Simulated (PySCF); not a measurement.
C3H6BNO2, SMILES N(/C)=C1/COB1O. Atoms are numbered in the order given.

```xyz
13

C     -0.2582    -2.6868     0.0000
N     -0.8911    -1.3872     0.0000
C     -0.1632    -0.3416     0.0000
C      1.3579    -0.0515     0.0000
O      1.1230     1.3986     0.0000
B     -0.2635     1.2410     0.0000
O     -1.2122     2.2033     0.0000
H     -0.6087    -3.2603     0.8851
H      0.8590    -2.6816     0.0000
H     -0.6087    -3.2603    -0.8851
H      1.9180    -0.3640    -0.9083
H      1.9180    -0.3640     0.9083
H     -0.8269     3.0999     0.0000
```

The structure is a stationary point at PBE-D3(BJ)/def2-SVP. The structure was generated by enumeration; whether it is a known compound was not checked. The values are those of a single conformer.

These are PBE/def2-TZVP in PySCF values and carry that method's errors.

ESP charges are fitted to the potential on shells at 1.4 to 2.0 van der Waals radii. Atomic charges (e):

| atom | meta-Löwdin | IAO | Mulliken | Löwdin | ESP fit |
|---|---|---|---|---|---|
| C1 | -0.25 | -0.32 | -0.24 | -0.34 | -0.02 |
| N2 | -0.19 | -0.22 | -0.11 | 0.14 | -0.53 |
| C3 | 0.01 | 0.00 | -0.17 | … | 0.39 |
| C4 | -0.05 | -0.10 | -0.05 | -0.20 | 0.09 |
| O5 | -0.39 | -0.43 | -0.27 | 0.33 | -0.43 |
| B6 | 0.38 | 0.45 | 0.28 | … | 0.34 |
| O7 | -0.46 | -0.49 | -0.35 | … | -0.61 |
| H8 | 0.13 | 0.16 | 0.14 | … | 0.10 |
| H9 | 0.09 | 0.11 | 0.09 | … | -0.01 |
| H10 | 0.13 | 0.16 | 0.14 | … | 0.10 |
| H11 | 0.12 | 0.15 | 0.11 | … | 0.06 |
| H12 | 0.12 | 0.15 | 0.11 | … | 0.06 |
| H13 | 0.35 | 0.37 | 0.32 | 0.22 | 0.47 |

**Question.** Fill in the missing entries. (An estimate is asked for; the answer gives what the named calculation found.)

**Answer.** 
- C3, Löwdin: -0.17
- B6, Löwdin: -0.83
- O7, Löwdin: 0.22
- H8, Löwdin: 0.13
- H9, Löwdin: 0.11
- H10, Löwdin: 0.13
- H11, Löwdin: 0.13
- H12, Löwdin: 0.13

**Question.** Give the Mayer and Wiberg (Löwdin basis) orders of the bonds. (Estimate from the structure and the level; the computed values follow.)

**Answer.** 
```
bond    Mayer  Wiberg
------  -----  ------
C1–N2    0.96    1.40
N2–C3    1.96    2.20
C3–C4    0.98    1.10
C4–O5    0.99    1.27
C3–B6    1.04    1.06
O5–B6    1.22    1.75
B6–O7    1.40    2.05
C1–H8    0.95    0.91
C1–H9    0.94    0.91
C1–H10   0.95    0.91
C4–H11   0.92    0.88
C4–H12   0.92    0.88
O7–H13   0.86    0.93
```
